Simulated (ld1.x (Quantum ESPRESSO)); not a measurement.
Ra (Z = 88) TM: all-electron and pseudo phase curves

radium, norm-conserving Troullier–Martins (Kleinman–Bylander form), made with ld1.x (Quantum ESPRESSO) 7.5 (PBE, non-relativistic). Core [Xe] 4f14 5d10, reference 6s2 6p6 6d0 7s1.5 7p0 (charge +0.5). Waves: 6s (bound): rc 2.35 bohr; 6p (bound): rc 3.50 bohr; 6d (bound, empty): rc 2.90 bohr. Local part: all-electron potential smoothed inside 2.60 bohr (lloc = -1). Core correction: none.

Occupied shells without a wave of their own: 7s. They enter only through the test configuration that unscreens the potential.

The phase is arctan(r·u′/u) with u = r·R(r), unwrapped; energies in Ry, scanned from -4 to 5 Ry. A pole is an energy at which the radial function vanishes at the test radius. The pseudo phase is shifted by a multiple of π to meet the all-electron one at the reference energy, and phase errors are pseudo minus all-electron; the curves can meet again beyond the range given. Levels narrower than the energy grid can be missing from the lists of poles.

| channel | radius (bohr) | reference energy (Ry) | poles, all-electron | poles, pseudo | unbroken range about the reference energy with phases within 0.05 rad | phase error 1 Ry above the reference energy (rad) |
| --- | --- | --- | --- | --- | --- | --- |
| s | 3.78 | -2.27 | -2.23, 1.53 | -2.23, 0.92, 2.24 | below -0.4 | -0.002 |
| p | 3.78 | -1.44 | -1.33, 2.29 | -1.33, 1.56, 4.48 | below -0.1 | -0.014 |
| d | 3.78 | -0.36 | 0.15, 3.87 | 0.15, 3.28 | below 1.2 | -0.008 |

Phases in the d channel:

```tsv
E (Ry)	all-electron	pseudo
-4.00	1.431	1.431
-3.76	1.426	1.426
-3.52	1.420	1.420
-3.28	1.414	1.414
-3.04	1.407	1.407
-2.80	1.398	1.398
-2.56	1.389	1.388
-2.32	1.377	1.377
-2.08	1.362	1.362
-1.84	1.343	1.343
-1.60	1.319	1.318
-1.36	1.283	1.282
-1.12	1.225	1.224
-0.88	1.112	1.111
-0.64	0.787	0.786
-0.40	-0.561	-0.561
-0.16	-1.339	-1.340
0.08	-1.536	-1.538
0.32	-1.633	-1.636
0.56	-1.702	-1.709
0.80	-1.771	-1.783
1.04	-1.858	-1.885
1.28	-2.000	-2.073
1.52	-2.310	-2.579
1.76	-3.138	-3.708
2.00	-4.009	-4.270
2.24	-4.337	-4.468
2.48	-4.479	-4.565
2.72	-4.557	-4.624
2.96	-4.607	-4.667
3.20	-4.644	-4.702
3.44	-4.672	-4.734
3.68	-4.696	-4.765
3.92	-4.717	-4.801
4.16	-4.737	-4.847
4.40	-4.756	-4.920
4.64	-4.776	-5.071
4.88	-4.799	-5.600
```

Time and hardware: the calculation behind this needed 1.4 s of wall time on one thread (processor not recorded).
